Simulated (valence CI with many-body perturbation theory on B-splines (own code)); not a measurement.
## Fl³¹⁺: one-electron terms

Method: configuration interaction combined with many-body perturbation theory (CI+MBPT): five valence electrons over a frozen Dirac-Fock core [Xe] 4f14 5d10, radial functions for each j: 7 s, 7 p, 7 d, 7 f, 4 g, 2 h, with the one-electron correlation potential Σ1 (screened to all orders), the two-electron term Σ2, the three-electron term Σ3, Breit, model QED; selected single and double excitations, second order for the rest, scaled by the run's own slope (own B-spline code, finite nucleus).

No measured spectrum was set against this ion. As an estimate, large intervals hold to a few tenths of a per cent, small ones and those within an open d or f shell to about a per cent. Among the levels kept, up to 1100 cm⁻¹ of a level comes from second order outside the variational space, and about a tenth of that is noise between levels of different J, which matters for small intervals. The start configuration was taken from a lighter ion of the sequence.

These are the spectroscopic orbitals of the CI (the correlating ones are not listed), shaped by the core and the other valence electrons. h is the expectation value of the core's Dirac-Fock operator, without the valence repulsion; Σ1 is computed up to l = 3 at one energy for each symmetry, that of its lowest orbital but kept below the first core excitation, so for empty shells it is not the orbital's own correlation shift; Breit and QED include the response of the core.

```tsv
Orbital	h (hartree)	Σ1 (cm⁻¹)	Breit (cm⁻¹)	QED (cm⁻¹)	⟨r⟩ (bohr)
6s1/2	-37.419	-27922	8189	6134	0.7640
7s1/2	-23.998	-9391	4217	3137	1.188
8s1/2	-16.768	-4515	2317	1755	1.714
6p1/2	-35.376	-29482	12370	1284	0.7862
7p1/2	-22.917	-9857	6471	672	1.223
8p1/2	-16.125	-4780	3555	385	1.761
6p3/2	-31.421	-21930	4301	1241	0.8939
7p3/2	-20.881	-8434	2453	709	1.346
8p3/2	-14.917	-4251	1761	418	1.908
6d3/2	-28.385	-17557	3568	-259	0.9387
7d3/2	-19.168	-7336	1991	-137	1.427
8d3/2	-13.872	-3968	1227	-82.5	2.008
6d5/2	-27.735	-15858	2209	-42.8	0.9638
7d5/2	-18.813	-6824	1253	-19.4	1.455
8d5/2	-13.655	-3737	807	-10.6	2.042
5f5/2	-38.552	-25626	1768	-999	0.5738
6f5/2	-24.018	-12720	982	-369	1.031
5f7/2	-38.161	-24177	-61.4	-707	0.5825
6f7/2	-23.833	-12541	232	-252	1.040
5g7/2	-29.864		-1281	-480	0.6188
5g9/2	-29.805		-2015	-405	0.6221
```

Among the shells of the start configuration 5f3 6s2, Σ1 is largest in size for 6s1/2, where it is 0.34 % of h.

Lowest root of each symmetry, sizes in configuration state functions:

| J | Parity | Roots | Reference | Variational | Second order | Change by selected CI (cm⁻¹) | Change by second order (cm⁻¹) |
| --- | --- | --- | --- | --- | --- | --- | --- |
| 1/2 | even | 6 | 44 | 31997 | 751190 | -14211 | -38 |
| 3/2 | even | 12 | 82 | 31010 | 1574052 | -14012 | -162 |
| 5/2 | even | 15 | 106 | 29007 | 2120565 | -14330 | -323 |
| 7/2 | even | 16 | 113 | 28348 | 2528572 | -11469 | -377 |
| 9/2 | even | 16 | 107 | 28523 | 2624802 | -12936 | -394 |
| 11/2 | even | 14 | 87 | 28114 | 2535621 | -11097 | -341 |
| 13/2 | even | 10 | 64 | 28715 | 2226817 | -11324 | -297 |
| 15/2 | even | 8 | 43 | 29484 | 1897258 | -11683 | -195 |
| 17/2 | even | 6 | 25 | 31155 | 1592731 | -12415 | -142 |
| 19/2 | even | 3 | 10 | 30538 | 1134490 | -12092 | -48 |
| 21/2 | even | 2 | 3 | 24486 | 788727 | -12618 | -29 |
| 1/2 | odd | 7 | 49 | 30050 | 853886 | -11464 | -28 |
| 3/2 | odd | 13 | 94 | 28667 | 1562502 | -11304 | -138 |
| 5/2 | odd | 18 | 121 | 28104 | 2270576 | -12036 | -154 |
| 7/2 | odd | 19 | 132 | 25830 | 2358830 | -10613 | -297 |
| 9/2 | odd | 19 | 128 | 26417 | 2673873 | -10948 | -415 |
| 11/2 | odd | 17 | 111 | 26090 | 2352952 | -11060 | -370 |
| 13/2 | odd | 13 | 84 | 25207 | 2204872 | -10861 | -366 |
| 15/2 | odd | 10 | 62 | 26183 | 1803780 | -10567 | -227 |
| 17/2 | odd | 7 | 37 | 24288 | 903118 | -9696 | -101 |
| 19/2 | odd | 4 | 20 | 24169 | 680848 | -9783 | -36 |
| 21/2 | odd | 3 | 9 | 20691 | 494398 | -9596 | -15 |
| 23/2 | odd | 1 | 3 | 10089 | 331825 | -9477 | -15 |

The calculation behind this took 20 min of wall time on one thread of Intel Xeon at 2.3 GHz. The host was shared with other jobs.
